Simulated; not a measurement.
Reactions of CH$_{7}$B$_{2}$FSi (`BB(C)[SiH2]F`).

Gas-phase electronic energies from the program, PBE0-D4/def2-TZVP geometries. CBS: MP2 limit from def2 TZ/QZ plus the TZ coupled-cluster correction, frozen cores. This one scheme is used for every species, atoms too. Double bonds are as drawn, so ΔE can hold a change between cis and trans. No spin–orbit coupling; open shells (•) take unrestricted orbitals. Spin–orbit coupling would lower the free atoms: a little for B, C, F, Si. One conformer a species, not always the lowest. Close contacts that the SMILES don't draw, and that count in the energies: F···Al 2.07 Å in `C[CH]([AlH2])[SiH2]F`.

(1) Order these by ΔE at CCSD(T)/CBS, lowest first. (An estimate is asked.)
A. `BB(C)[SiH2]F` + `CO[SiH](F)S` → `CO[SiH](F)S[SiH2]F` + `BBC`
B. `BB(C)[SiH2]F` + `C/C=C(/C)F` → `CB(F)[SiH2]F` + `B/C(C)=C/C`
C. `BB(C)[SiH2]F` + `C[CH](F)[AlH2]` → `C[CH]([AlH2])[SiH2]F` + `BB(C)F`
D. `BB(C)[SiH2]F` → 2 B• + C• + F• + 7 H• + Si•
E. `BB(C)[SiH2]F` + `C=C[SiH](O)O` → `O[SiH](O)/C=C\[SiH2]F` + `BBC`
F. `BB(C)[SiH2]F` → `BB(C)F` + `[SiH2]`
G. `BB(C)[SiH2]F` + `N=CC=O` → `BB[SiH2]F` + `CC(=N)C=O`
H. `BB(C)[SiH2]F` + `CBOCC` → `BB(C)CC` + `CBO[SiH2]F`

Largest T1 diagnostic: 0.015, for `N=CC=O`.

Results:

(1) C (-274.0 kJ/mol), B (-222.4 kJ/mol), H (-189.5 kJ/mol), A (-82.5 kJ/mol), E (-14.2 kJ/mol), G (+14.1 kJ/mol), F (+222.2 kJ/mol), D (+4267.8 kJ/mol).

Wall-clock times of runs on species here (3 to 15 atoms): PBE0-D4/def2-TZVP relaxation (19 runs), 1.3 s to 1.7 min each on 2 to 4 threads, plus one NVIDIA H100 GPU for 2 of the runs; PBE0-D4/def2-TZVP vibrational analysis (12 runs), 0.9 s to 5 min each on 2 to 4 threads. They ran on various AMD EPYC, Arm Neoverse and Intel Xeon processors (where recorded). Some hosts and some GPUs were shared with other jobs. The program was a development build.
